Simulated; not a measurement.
All-electron atom: Ac50+ in [Kr] 4d3. Calculated with a radial shooting solver on a logarithmic mesh with Libxc functionals: Dirac Kohn-Sham, LDA (Slater exchange, Perdew-Wang correlation), spin-unpolarised, spherical densities, finite nucleus; open shells fill j = l - 1/2 first; Fermi nuclear charge, rms radius 5.6697 fm.

Normalised radial functions P(r) = r R(r) (large component), r in bohr:

r           4s1/2    4p3/2    5s1/2
0.001063   0.3053   0.0070   0.2004
0.001373   0.3586   0.0113   0.2354
0.001759   0.4147   0.0177   0.2722
0.002272   0.4749   0.0281   0.3116
0.002935   0.5334   0.0442   0.3499
0.003761   0.5818   0.0681   0.3815
0.004858   0.6132   0.1050   0.4018
0.006225   0.6121   0.1576   0.4006
0.008042   0.5604   0.2349   0.3660
0.01039    0.4375   0.3413   0.2845
0.01331    0.2354   0.4742   0.1507
0.0172    -0.0606   0.6358  -0.0445
0.02204   -0.4046   0.7945  -0.2704
0.02846   -0.7430   0.9119  -0.4901
0.03677   -0.9323   0.9032  -0.6070
0.04712   -0.8223   0.6847  -0.5213
0.06086   -0.3099   0.1862  -0.1669
0.07862    0.5048  -0.5188   0.3743
0.1007     1.2015  -1.1327   0.7955
0.1301     1.2595  -1.2591   0.7221
0.1668     0.3787  -0.5851   0.0057
0.2154    -1.0858   0.7297  -0.9189
0.2783    -2.0875   1.8544  -1.0405
0.3566    -1.9594   2.0106   0.0354
0.4606    -1.0836   1.2910   1.4123
0.595     -0.3408   0.4822   1.6660
0.7625    -0.0587   0.1015   0.9206
0.985     -0.0042   0.0094   0.2401
1.262     -0.0001   0.0004   0.0290
1.63      0.0000   0.0000   0.0012

4s1/2: eigenvalue -3406.5 eV, 3 radial nodes at r = 0.0164, 0.0675, 0.179 bohr, <r> = 0.310 bohr, 90 % of the charge inside 0.439 bohr. 4p3/2: eigenvalue -3018.7 eV, 2 radial nodes at r = 0.0654, 0.188 bohr, <r> = 0.330 bohr, 90 % of the charge inside 0.471 bohr. 5s1/2 (empty): eigenvalue -1948.7 eV, 4 radial nodes at r = 0.0163, 0.0662, 0.167, 0.354 bohr, <r> = 0.530 bohr, 90 % of the charge inside 0.736 bohr.

Time and hardware: the calculation behind this needed 0.15 s of wall time on one thread of Arm Neoverse N1. The host was shared with other jobs.
